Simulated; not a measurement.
Problem. These are the eigenvalues of the occupied orbitals of an atom or ion with whole-number occupations (eV). Method: scalar-relativistic Kohn-Sham, PBEsol, spin-unpolarised, spherical densities, finite nucleus; Fermi nuclear charge, rms radius of each element as measured or else 0.836 A^(1/3) + 0.57 fm; computed with a radial shooting solver on a logarithmic mesh with Libxc functionals.

| orbital | eigenvalue |
|---|---|
| 1s | -107488.6 |
| 2s | -24525.30 |
| 2p | -21697.81 |
| 3s | -9771.512 |
| 3p | -8952.733 |

Which element is it, and in what charge state? The configuration may be excited.

Solution. Z = 87, francium, charge +71: Fr71+ in [Ne] 3s2 3p4. The list shows which subshells hold electrons but not how many an open one holds; the 1s level, -3950.1 hartree, gives Z - s = 88.9 by -(Z - s)^2/2, which with screening and relativity narrows Z to a few neighbours, and the depths of the outer levels then fix element, charge and occupations together.

The run behind this took 3.4 s on one thread (processor not recorded).
